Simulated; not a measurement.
# What each rung costs, and what it gives

Saddle point of C4H12OSi, singlet (CH₆Si ([CH3][SiH3]) + C₃H₆O (CC(C)=O) → C₄H₁₂OSi (CC(C)(C)O[SiH3]); bonds formed: Si1–O6, C2–C7; bonds broken: Si1–C2), PBE0-D4/def2-TZVP structure:

```tsv
atom	x (Å)	y (Å)	z (Å)
Si1	-1.7264	-0.2993	0.8011
C2	0.3183	-0.4997	1.2304
H3	-2.4520	0.9605	1.1289
H4	-2.3336	-1.4030	0.0047
H5	-1.8539	-0.9506	2.1710
O6	-1.1847	0.5324	-0.7801
C7	0.0879	0.3176	-0.6377
C8	0.9318	1.5522	-0.4763
C9	0.6723	-0.8007	-1.4576
H10	1.3504	-0.3761	0.9016
H11	0.2358	0.0879	2.1496
H12	0.2089	-1.5653	1.4495
H13	0.5470	2.1778	0.3281
H14	1.9895	1.3412	-0.3198
H15	0.8160	2.1130	-1.4097
H16	0.5980	-0.4754	-2.5008
H17	1.7174	-1.0056	-1.2276
H18	0.0771	-1.7072	-1.3552
```

Barriers are electronic and count from the start structure reached by relaxing down the imaginary mode.

Computed with an electronic-structure code (basis: as named in each row); correlated methods freeze the cores. B3LYP uses VWN-RPA correlation. Extrapolation: Hartree–Fock as exp(−7.88 √X), correlation as X^−2.97.

Times are rough, for one single point on 4 threads of a shared host (AMD EPYC 7R13), with one NVIDIA H100 (or a share of it) where marked.

The estimate by CCSD(T) at an estimated basis limit (MP2 extrapolated from triple and quadruple zeta, plus CCSD(T) − MP2 in triple zeta) is 239.8 kJ/mol.

| method | basis | time (s) | barrier (kJ/mol) | method less estimate |
| --- | --- | --- | --- | --- |
| HF | STO-3G | under 1 | 489.4 | 249.6 |
| PBE-D4 | STO-3G | under 1 | 345.3 | 105.4 |
| SPW92 | def2-SVP | 1 | 189.3 | -50.5 |
| B3LYP-D4 | 6-31G | 2 | 306.7 | 66.9 |
| PBE-D4 | def2-SVP | 2 | 234.4 | -5.4 |
| SPW92 | def2-TZVPP | 2 (H100) | 176.6 | -63.2 |
| PBE-D4 | def2-TZVPP | 2 (H100) | 220.2 | -19.6 |
| BLYP-D4 | def2-TZVPP | 2 (H100) | 243.8 | 4.0 |
| B3LYP-D4 | def2-TZVPP | 2 (H100) | 249.3 | 9.5 |
| PBE0-D4 | def2-SVP | 2 | 243.2 | 3.4 |
| r2SCAN-D4 | def2-TZVPP | 2 (H100) | 223.3 | -16.6 |
| PBE0-D4 | def2-TZVPP | 2 (H100) | 227.5 | -12.3 |
| r2SCAN0-D4 | def2-TZVPP | 2 (H100) | 228.5 | -11.3 |
| BHLYP-D4 | def2-TZVPP | 2 (H100) | 258.6 | 18.8 |
| CAM-B3LYP-D4 | def2-TZVPP | 3 (H100) | 253.0 | 13.2 |
| PBE-QIDH | def2-TZVPP | 3 (H100) | 232.2 | -7.6 |
| B97M-V | def2-TZVPP | 4 (H100) | 236.7 | -3.1 |
| RPA on PBE | def2-TZVPP | 4 (H100) | 244.1 | 4.3 |
| B2PLYP | def2-TZVPP | 4 (H100) | 255.2 | 15.4 |
| MP2 | def2-QZVPP | 4 (H100) | 233.5 | -6.3 |
| wB97M-V | def2-TZVPP | 4 (H100) | 234.9 | -4.9 |
| wB97M-V | def2-SVP | 6 | 249.1 | 9.3 |
| wB97X-V | def2-TZVPP | 7 (H100) | 244.3 | 4.5 |
| CCSD(T) | def2-TZVPP | 8 (H100) | 244.1 | 4.3 |
| CCSD(T) | def2-SVP | 23 | 281.4 | 41.5 |

All methods are single points on the PBE0-D4 structures.

No T1 diagnostic of these runs exceeds 0.014.

Labels in which every atom is bracketed show which atoms are joined, not bond orders.
